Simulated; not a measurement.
All-electron atom: Cl4+ in [Ne] 3s2 3p1.

All-electron calculation, non-relativistic Kohn-Sham, Wu-Cohen GGA, spin-polarised, spherical densities, point nucleus; open shells are filled with parallel spins first. Program: a radial shooting solver on a logarithmic mesh with Libxc functionals.

Energy parts (eV):
total: -12379.274
kinetic: 12367.106
electron-nucleus: -28652.091
Hartree: 4611.733
exchange-correlation: -706.021

Orbitals (lengths in bohr, moments of r in powers of bohr; <r^-3> diverges for s and p1/2; r(max) is where P^2 peaks):
[
 {"orbital": "1s up", "occ.": "1", "eigenvalue (eV)": "-2805.591", "<r^-3>": "-", "r(max)": "0.05995", "<r>": "0.09146"},
 {"orbital": "1s down", "occ.": "1", "eigenvalue (eV)": "-2805.327", "<r^-3>": "-", "r(max)": "0.05994", "<r>": "0.09146"},
 {"orbital": "2s up", "occ.": "1", "eigenvalue (eV)": "-314.4484", "<r^-3>": "-", "r(max)": "0.3632", "<r>": "0.4453"},
 {"orbital": "2s down", "occ.": "1", "eigenvalue (eV)": "-314.1568", "<r^-3>": "-", "r(max)": "0.3633", "<r>": "0.4450"},
 {"orbital": "2p up", "occ.": "3", "eigenvalue (eV)": "-255.7256", "<r^-3>": "102.0", "r(max)": "0.3012", "<r>": "0.4055"},
 {"orbital": "2p down", "occ.": "3", "eigenvalue (eV)": "-255.3538", "<r^-3>": "102.0", "r(max)": "0.3013", "<r>": "0.4052"},
 {"orbital": "3s up", "occ.": "1", "eigenvalue (eV)": "-74.3752", "<r^-3>": "-", "r(max)": "1.209", "<r>": "1.354"},
 {"orbital": "3s down", "occ.": "1", "eigenvalue (eV)": "-72.4640", "<r^-3>": "-", "r(max)": "1.206", "<r>": "1.356"},
 {"orbital": "3p up", "occ.": "1", "eigenvalue (eV)": "-60.3751", "<r^-3>": "12.50", "r(max)": "1.270", "<r>": "1.441"},
 {"orbital": "3p down", "occ.": "0", "eigenvalue (eV)": "-58.5095", "<r^-3>": "12.46", "r(max)": "1.269", "<r>": "1.447"}
]

The highest occupied level is 3p up at -60.375 eV. The density falls to 0.001 e/bohr^3 at r = 2.82 bohr. Virial ratio -V/T = 2.00098. The electron density at the nucleus is 3230 e/bohr^3. Spin moment in Bohr magnetons: 1. Summed over all electrons, <r^2> = 8.299 bohr^2, which gives a Langevin (diamagnetic) susceptibility term of -6.57 x 10^-6 cm^3/mol.

Run time: the calculation behind this took 0.08 s on one thread (processor not recorded).
